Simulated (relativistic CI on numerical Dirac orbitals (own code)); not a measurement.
**Slater and spin-orbit integrals, Cn LXIII**

Method of calculation: Dirac-Coulomb-Breit CI, separate exchange-only KLI orbitals for each configuration, a model potential for QED, unscaled Slater integrals (own radial code, finite nucleus).

Slater integrals F^k, G^k are unscaled and averaged over j, outside the closed core [Ar] 3d10; ζ comes from projecting the Hamiltonian with its Breit term on Σ l·s of the shell.

- 4s2 4p6 4d10 4f4: F^2(4f,4f) = 475390, F^4(4f,4f) = 312680, F^6(4f,4f) = 229610, ζ(4f) = 102030 cm⁻¹; <r>(4f) = 0.2252, <r^2>(4f) = 0.05739 (bohr units).
- 4s2 4p6 4d10 4f3 5s: F^2(4f,4f) = 477660, F^4(4f,4f) = 314250, F^6(4f,4f) = 230790, ζ(4f) = 103190, G^3(4f,5s) = 65859 cm⁻¹; <r>(4f) = 0.2243, <r^2>(4f) = 0.05691, <r>(5s) = 0.3885, <r^2>(5s) = 0.1691 (bohr units).
- 4s2 4p5 4d10 4f5: ζ(4p) = 4.5105e+06, F^2(4f,4f) = 474870, F^4(4f,4f) = 312300, F^6(4f,4f) = 229330, F^2(4p,4f) = 420960, G^2(4p,4f) = 327420, G^4(4p,4f) = 241590, ζ(4f) = 101290 cm⁻¹; <r>(4p) = 0.2392, <r^2>(4p) = 0.06546, <r>(4f) = 0.2254, <r^2>(4f) = 0.0575 (bohr units).

Averages of the first 10 configurations, taken without configuration mixing, which lowers the lowest level and can move excited configurations by several eV; other configurations of the list can lie among them:

| Configuration | Parity | States | Average energy above the lowest level (eV) |
| --- | --- | --- | --- |
| 4s2 4p6 4d10 4f4 | even | 1001 | 113.6 |
| 4s2 4p6 4d10 4f3 5s | odd | 728 | 812.0 |
| 4s2 4p5 4d10 4f5 | even | 12012 | 1356.4 |
| 4s2 4p6 4d10 4f2 5s2 | even | 91 | 1530.2 |
| 4s 4p6 4d10 4f5 | odd | 4004 | 2158.5 |
| 4s2 4p6 4d10 4f2 5s 5p | odd | 1092 | 1868.2 |
| 4s2 4p6 4d10 4f3 5d | odd | 3640 | 1474.8 |
| 4s2 4p6 4d9 4f3 5s2 | odd | 3640 | 2028.0 |
| 4s2 4p6 4d10 4f2 5p2 | even | 1365 | 2216.8 |
| 4s2 4p6 4d10 4f3 6s | odd | 728 | 2011.9 |

Time and hardware: the calculation behind this took 2.5 s (wall time) on one thread (processor not recorded).
